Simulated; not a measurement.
Total energies of cis-TiMe2(acac)2 (C12H20O4Ti) from the program at PBE0-D4/def2-TZVP, gas phase (1 Eh = 27.2114 eV = 2625.5 kJ/mol). The reference geometry is relaxed at PBE-D4/def2-SVP.

```xyz
37

Ti    1.137    0.227    0.683
C     0.714    1.154    2.524
H     1.503    0.798    3.222
H    -0.286    0.915    2.930
H     0.810    2.251    2.369
C     3.207   -0.016    0.858
H     3.458   -0.767    1.636
H     3.676    0.957    1.123
H     3.620   -0.352   -0.118
O    -1.091    0.620    0.471
C    -1.665    1.384   -0.345
C    -3.181    1.404   -0.357
C    -0.969    2.264   -1.248
C     0.413    2.427   -1.249
C     1.096    3.414   -2.158
O     1.212    1.756   -0.469
H    -3.584    1.489   -1.385
H    -3.569    0.491    0.133
H    -3.544    2.286    0.213
H    -1.565    2.886   -1.931
H     0.384    3.969   -2.795
H     1.825    2.878   -2.801
H     1.682    4.133   -1.549
O     0.609   -1.462    1.625
C    -0.163   -2.438    1.314
C    -0.530   -3.370    2.441
C    -0.617   -2.676    0.000
C    -0.142   -1.913   -1.088
C    -0.443   -2.318   -2.510
O     0.586   -0.869   -0.943
H    -1.148   -4.223    2.109
H     0.396   -3.746    2.924
H    -1.079   -2.797    3.217
H    -1.247   -3.554   -0.195
H    -1.114   -3.194   -2.572
H     0.507   -2.550   -3.034
H    -0.899   -1.459   -3.045
```

| state | geometry | energy (Eh) |
| --- | --- | --- |
| charge 0 singlet | reference | -1619.04401 |
| charge 1 doublet | reference | -1618.75578 |
| charge -1 doublet | reference | -1619.06790 |
| free Ti atom (triplet) | – | -849.14317 |
| free C atom (triplet) | – | -37.80537 |
| free H atom (doublet) | – | -0.50104 |
| free O atom (triplet) | – | -75.01860 |

Single mean-field runs in def2-TZVP are fitted with def2-universal-jkfit.

Q: Work out the vertical ionisation energy to the doublet.

A: E(charge 1 doublet) − E(charge 0 singlet) = -1618.75578 − (-1619.04401) = 0.28823 Eh = 7.84 eV. For comparison, −ε of the highest occupied level is 6.43 eV at this level, 1.41 eV less.

Q: Work out the vertical electron affinity, to the doublet.

A: E(charge 0 singlet) − E(charge -1 doublet) = -1619.04401 − (-1619.06790) = 0.02389 Eh = 0.65 eV. The basis lacks diffuse functions, which makes affinities too small.

Q: Give the fundamental gap IE − EA, the Mulliken electronegativity (IE + EA)/2 and the hardness (IE − EA)/2.

A: From the values in Eh: IE − EA = 0.28823 − 0.02389 = 0.26434 Eh = 7.19 eV; (IE + EA)/2 = 4.25 eV; (IE − EA)/2 = 3.60 eV. The HOMO–LUMO gap of the same run is 4.61 eV, 2.58 eV smaller than the fundamental gap.

Q: What is the binding energy per atom against free atoms?

A: Atoms: 1 × (-849.14317) + 12 × (-37.80537) + 20 × (-0.50104) + 4 × (-75.01860) = -1612.90281 Eh. Binding: -1612.90281 − (-1619.04401) = 6.14120 Eh = 167.11 eV, or 4.52 eV for each of 37 atoms (no zero-point energy, no counterpoise term).

At PBE0-D4/def2-TZVP the highest occupied level of the charge -1 doublet lies above zero (up to 0.60 eV). By energy differences its removal costs 0.65 eV (vertical, to the charge 0 singlet, at PBE0-D4/def2-TZVP); self-interaction error and the lack of diffuse functions both raise the level.

Timing: 3 timed runs behind this (PBE0-D4/def2-TZVP single point; inputs of 37 atoms) needed 4.7 to 14 s of wall time each, on one NVIDIA H100 GPU, with 2 threads of AMD EPYC 7R13. Launch command: `dft run in.yaml --threads 2 --pin off --events-out ev --progress --plain --max-ram 22528MiB --backend cuda --devices 0, --max-vram 18GiB`. The hosts and some GPUs were shared with other jobs. The program was a development build.
